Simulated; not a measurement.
PBE against CCSD(T) for iodine monochloride. Each level is taken at its own relaxed geometries (where no basis is named, def2-TZVP with def2 ECPs; correlated levels with the program's default frozen cores; DFT functionals carry a dispersion term only where D3 is named).

The structure compared is the lowest at CCSD(T) among those that both levels reach and that pass the checks made (modes over 15 cm⁻¹, clear bonding, no singlet with degenerate open orbitals and, where defined, T1 under 0.022 for singlets or 0.03 for open shells and <S²> within 0.1 of the pure value). Its geometry at PBE:

```xyz
2

Cl     1.1699    -0.0116     0.0068
I     -1.1699     0.0116    -0.0068
```
Charge 0, spin multiplicity 1.

```
quantity                            HF/STO-3G    PBE  r2SCAN  B3LYP (VWN5)   PBE0  CCSD(T)
----------------------------------  ---------  -----  ------  ------------  -----  -------
mean I–Cl bond of the singlet (Å)       2.366  2.340   2.326         2.346  2.312      [?]
highest mode of the singlet (cm⁻¹)        478    374     386           374    399      [?]
```

Estimate the withheld CCSD(T) values from the levels shown.


- mean I–Cl bond of the singlet (Å), CCSD(T): 2.331
- highest mode of the singlet (cm⁻¹), CCSD(T): 382

PBE − CCSD(T): mean I–Cl bond of the singlet (Å) +0.009; highest mode of the singlet (cm⁻¹) -8.

Singlets are unrestricted at HF/STO-3G, PBE, r2SCAN, B3LYP (VWN5), PBE0, CCSD(T). CCSD(T) started from a stationary point reached with PBE0/def2-TZVP with def2 ECPs. Multiplicity 3 is left out (a doubt on the state at CCSD(T)). Multiplicity 5 is left out (unconverged or unlike at the two levels, or too high above the lowest end found). 

CCSD(T) is a level with limits of its own, so these are differences from it and not errors. Differences are taken before rounding.
Spin–orbit coupling is left out, which matters for heavy atoms.
HF/STO-3G: All electrons are treated without relativity.
CCSD(T): Frozen orbitals beyond the core potentials: 9.
Bonds are judged by distance (1.2 times the sum of covalent radii, 1.32 for bridging hydrogen, 1.5 where pieces are held stiffly; atoms across a flat four-ring of two O, N, S or halogen bridges, and doubly bridged s-block atoms, are not joined).
